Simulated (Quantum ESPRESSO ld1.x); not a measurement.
Np III, configuration [Hg] 5f5 6p5 7s1 (not the ground configuration). Method: Dirac Kohn-Sham, LDA (Slater exchange, VWN5 correlation), spin-unpolarised, spherical densities, point nucleus; open shells fill j = l - 1/2 first; computed with ld1.x of Quantum ESPRESSO 7.5.

Spin-orbit splittings of the eigenvalues, e(l+1/2) - e(l-1/2), with zeta = 2 splitting/(2l+1) and mean radii in bohr:

| shell | occ. | splitting (eV) | zeta (eV) | <r> j=l-1/2 | <r> j=l+1/2 |
|---|---|---|---|---|---|
| 2p | 6 | 4038 | 2692 | 0.04495 | 0.05532 |
| 3p | 6 | 933.0 | 622.0 | 0.1360 | 0.1546 |
| 3d | 10 | 188.2 | 75.27 | 0.1332 | 0.1387 |
| 4p | 6 | 244.8 | 163.2 | 0.3127 | 0.3496 |
| 4d | 10 | 44.86 | 17.94 | 0.3458 | 0.3568 |
| 4f | 14 | 11.80 | 3.371 | 0.3449 | 0.3503 |
| 5p | 6 | 59.00 | 39.33 | 0.6789 | 0.7592 |
| 5d | 10 | 8.717 | 3.487 | 0.8492 | 0.8779 |
| 5f | 5 | 0.9318 | 0.2662 | 1.398 | 1.440 |
| 6p | 5 | 9.585 | 6.390 | 1.612 | 1.846 |
| 6d | 0 | 0.7297 | 0.2919 | 2.633 | 2.738 |
| 7p | 0 | 1.505 | 1.004 | 3.992 | 4.433 |

Run time: the run behind this took 1.6 s on one thread (processor not recorded).
